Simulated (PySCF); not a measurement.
An unknown is described by computed data only.

Elements present: B, C and H. Monoisotopic mass: 66.0641 u.

| Quantity | Value |
| --- | --- |
| Valence photoelectron | vertical ionisation energy: 9.31 eV [ΔSCF CAM-B3LYP/def2-SVPD] |
| 1H NMR | chemical shifts (computed TMS as zero) by class: 7.39 (2 H), 6.69 (1 H), 6.30 (1 H), 3.00 (1 H), 2.92 (1 H), 2.61 (1 H) ppm [GIAO CAM-B3LYP/pcSseg-2] |
| Rotational structure | rotational constants A, B, C: 10.893, 4.715, 3.633 GHz [PBE0-D3(BJ)/def2-SVP] |
| Triplet | lowest triplet excitation (Tamm–Dancoff): 4.19 eV [TDA CAM-B3LYP/def2-SVPD] |
| 13C NMR | chemical shifts (computed TMS as zero) by class: 153.6 (1 C), 148.9 (1 C), 59.6 (1 C), 38.7 (1 C) ppm [GIAO CAM-B3LYP/pcSseg-2] |
| Couplings | largest of the computed one-bond spin–spin couplings (means over like bonds): 13C–1H +180.2, 13C–1H +179.6, 13C–1H +144.6, 13C–1H +143.3, 11B–1H +136.3 (×2), 13C–1H +111.4, 13C–13C +62.2, 13C–11B +54.6 Hz [B3LYP/pcJ-1, spin–dipole term left out for some pairs] |
| UV, first state | lowest singlet excitation: 4.99 eV (248 nm, f = 0.003) [TDDFT CAM-B3LYP/def2-SVPD] |
| Dipole | 0.59 D [CAM-B3LYP/def2-SVPD] |
| NMR, other nuclei | isotropic shieldings of nuclei other than C and H, by class: 10 (1 B) ppm [GIAO CAM-B3LYP/pcSseg-2] |

Gas-phase values; electronic properties from PySCF, density fitting. Levels stand in brackets. One conformer (not necessarily the lowest) at the PBE0-D3(BJ)/def2-SVP geometry, without solvent, vibrations or thermal averaging. NMR values are class means; diastereotopic atoms form classes of their own.

Question: Which formula fits the mass and the elements?

Answer: C4H7B (calculated 66.0641). No other formula that holds each of these elements comes within 0.0003 u with a fitting electron parity and a possible valence count.

Question: Give a SMILES that accounts for the data.

Answer: Numbering: `[BH2:1][C@H:2]1[CH:3]=[CH:4][CH2:5]1`. 4 carbons fall into 4 classes; from least to most shielded: alkene CH carbon [C3] (153.6 ppm), alkene CH carbon [C4] (148.9 ppm), ring sp3 carbon bound to boron [C2] (59.6 ppm), allylic carbon [C5] (38.7 ppm). Hydrogen classes from least to most shielded: 2 H on a three-coordinate boron, B1 (7.39 ppm), 1 H on an alkene CH carbon, C3 (6.69 ppm), 1 H on an alkene CH carbon, C4 (6.30 ppm), 1 H on an allylic carbon, C5 (3.00 ppm), 1 H on an allylic carbon, C5 (2.92 ppm), 1 H on an sp3 carbon bound to boron, C2 (2.61 ppm). The other shieldings belong to: 10 ppm, three-coordinate boron [B1]. The couplings run between: +180.2 Hz, alkene CH carbon [C4] and its hydrogen; +179.6 Hz, alkene CH carbon [C3] and its hydrogen; +144.6 Hz, allylic carbon [C5] and its hydrogen; +143.3 Hz, allylic carbon [C5] and its hydrogen; +136.3 Hz, three-coordinate boron [B1] and its hydrogen (with 1 like pair); +111.4 Hz, sp3 carbon bound to boron [C2] and its hydrogen; +62.2 Hz, alkene CH carbon [C3] and alkene CH carbon [C4]; +54.6 Hz, sp3 carbon bound to boron [C2] and three-coordinate boron [B1]. The first electron is taken from the HOMO, whose largest Löwdin shares are 0.34 on an alkene CH carbon, 0.32 on an alkene CH carbon, 0.10 on the sp3 carbon bound to boron and 0.07 on the allylic carbon. By its constants the optimised geometry is an asymmetric top. Structure: `B[C@H]1C=CC1`. Computed isomers that give other values at the same levels: `CBC#CC` (rotational constant A: 25.876 GHz; this holds for the one conformer computed); `B[C@@H]1CC1=C` (rotational constant A: 8.396 GHz; this holds for the one conformer computed); `B[C@H]1[C@H]2C[C@@H]12` (smallest rotational constant: 4.304 GHz; this holds for the one conformer computed). The assignments are read from this structure; whether some other isomer fits the data as well wasn't checked. The mirror image fits equally.

Wall times with 12 atoms in the input: B3LYP/pcJ-1 indirect spin-spin coupling, 18 s; PBE0-D3(BJ)/def2-SVP geometry optimisation (4 runs), 27 to 36 s each; CAM-B3LYP/pcSseg-2 NMR shielding, 35 s; TDDFT CAM-B3LYP/def2-SVPD, 44 s. They ran on one thread of Arm Neoverse N1 (where recorded). This isn't a like-for-like benchmark. Some hosts were shared with other jobs.
